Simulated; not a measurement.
Input (HSE06/def2-TZVPD):

Input:
```yaml
crystal:
  periodic: [false, false, false]
  atoms:
    - {symbol: C, position_ang: [-1.88116160, -1.18629398, 0.06791425]}
    - {symbol: C, position_ang: [-0.91280781, -0.33881298, 0.88856773]}
    - {symbol: C, position_ang: [0.06372466, 0.55210195, 0.08570421]}
    - {symbol: C, position_ang: [0.96078474, 1.26635912, 1.04433622]}
    - {symbol: C, position_ang: [-0.72787585, 1.61180509, -0.71782299]}
    - {symbol: C, position_ang: [0.91110925, -0.26735458, -0.91632325]}
    - {symbol: C, position_ang: [1.72354987, -1.40428395, -0.30412126]}
    - {symbol: H, position_ang: [-2.53149025, -1.76365143, 0.72749209]}
    - {symbol: H, position_ang: [-2.52266539, -0.57442132, -0.56781796]}
    - {symbol: H, position_ang: [-1.35644545, -1.89547074, -0.57437710]}
    - {symbol: H, position_ang: [-1.48405685, 0.31473242, 1.55514965]}
    - {symbol: H, position_ang: [-0.32839683, -0.99243672, 1.54044760]}
    - {symbol: H, position_ang: [1.87542946, 1.72965609, 0.69594745]}
    - {symbol: H, position_ang: [0.64264743, 1.47462121, 2.05744559]}
    - {symbol: H, position_ang: [-0.04504396, 2.28665965, -1.23651415]}
    - {symbol: H, position_ang: [-1.36583023, 1.14053714, -1.46855325]}
    - {symbol: H, position_ang: [-1.35796377, 2.21021108, -0.05758519]}
    - {symbol: H, position_ang: [0.25386228, -0.66357047, -1.69466633]}
    - {symbol: H, position_ang: [1.58814539, 0.42799285, -1.42208092]}
    - {symbol: H, position_ang: [2.36941726, -1.03988493, 0.49710279]}
    - {symbol: H, position_ang: [1.08176641, -2.18025874, 0.11630657]}
    - {symbol: H, position_ang: [2.35668502, -1.87584006, -1.05782646]}
basis:
  gaussian:
    orbitals: def2-TZVPD
hamiltonian:
  xc: {name: HSE06}
magnetization: {spin_polarized: true, initial_magnetization: 1}
output: {forces: true}
```

Output:

```
Functional definition: HSE06
integrals: 0.66 GiB planned
1983 factors; their error is unknown
integrals: 0.71 GiB planned
283 factors; integrals over basis functions are off by at most 1.9e-7 eV
0.63 GiB of the device are held for the grids
3.96 GiB of device memory are held for the factors and their scratch space
mean field: 4.74 GiB planned
mean field evaluation 1: about -7477.4199 eV, gradient 6.1e1 eV
mean field evaluation 2: about -7458.0546 eV, gradient 8.5e1 eV
mean field evaluation 4: about -7495.3801 eV, gradient 5.3e0 eV
mean field evaluation 8: about -7495.5008 eV, gradient 1.1e-1 eV
mean field evaluation 16: about -7495.4427 eV, gradient 5.8e-4 eV
mean field -7495.44272302 eV, -275.4524394774 hartree, gradient 3.1e-5 eV, S^2 0.754975; 0 other end points of the search recorded, 0 dependent functions left out
the calculation of the forces begins
reference -7495.44278720 eV, -275.4524418360 hartree; 29, 28 occupied and 365, 366 virtual orbitals, 1983 factors
Total energy: -7495.44278720 eV, -275.4524418360 hartree
Atom 0 at    -1.881162    -1.186294     0.067914 Å, force     0.132568     0.125471     0.107362 eV/Å
Atom 1 at    -0.912808    -0.338813     0.888568 Å, force     0.001017     0.013166    -0.238740 eV/Å
Atom 2 at     0.063725     0.552102     0.085704 Å, force    -0.060971    -0.021516    -0.071342 eV/Å
Atom 3 at     0.960785     1.266359     1.044336 Å, force    -0.105854    -0.104514    -0.111076 eV/Å
Atom 4 at    -0.727876     1.611805    -0.717823 Å, force     0.128688    -0.171676     0.131579 eV/Å
Atom 5 at     0.911109    -0.267355    -0.916323 Å, force    -0.000781    -0.039967     0.245940 eV/Å
Atom 6 at     1.723550    -1.404284    -0.304121 Å, force    -0.105670     0.160752    -0.079088 eV/Å
Atom 7 at    -2.531490    -1.763651     0.727492 Å, force    -0.023748    -0.019071     0.023768 eV/Å
Atom 8 at    -2.522665    -0.574421    -0.567818 Å, force    -0.033694     0.026602    -0.024802 eV/Å
Atom 9 at    -1.356445    -1.895471    -0.574377 Å, force     0.026124    -0.036581    -0.026301 eV/Å
Atom 10 at    -1.484057     0.314732     1.555150 Å, force    -0.024864     0.039227     0.034007 eV/Å
Atom 11 at    -0.328397    -0.992437     1.540448 Å, force     0.042613    -0.036256     0.039453 eV/Å
Atom 12 at     1.875429     1.729656     0.695947 Å, force     0.059262     0.030574    -0.027698 eV/Å
Atom 13 at     0.642647     1.474621     2.057446 Å, force    -0.026104     0.012205     0.068532 eV/Å
Atom 14 at    -0.045044     2.286660    -1.236514 Å, force     0.037887     0.030807    -0.024313 eV/Å
Atom 15 at    -1.365830     1.140537    -1.468553 Å, force    -0.031622    -0.025686    -0.038349 eV/Å
Atom 16 at    -1.357964     2.210211    -0.057585 Å, force    -0.026218     0.029505     0.035374 eV/Å
Atom 17 at     0.253862    -0.663570    -1.694666 Å, force    -0.045212    -0.018302    -0.044613 eV/Å
Atom 18 at     1.588145     0.427993    -1.422081 Å, force     0.032373     0.041780    -0.023489 eV/Å
Atom 19 at     2.369417    -1.039885     0.497103 Å, force     0.031723     0.017018     0.032895 eV/Å
Atom 20 at     1.081766    -2.180259     0.116307 Å, force    -0.030649    -0.037890     0.016743 eV/Å
Atom 21 at     2.356685    -1.875840    -1.057826 Å, force     0.023133    -0.015647    -0.025842 eV/Å
Dipole moment:    -0.037350    -0.007222    -0.031883 e Å
```

It need not be the lowest isomer of its formula.
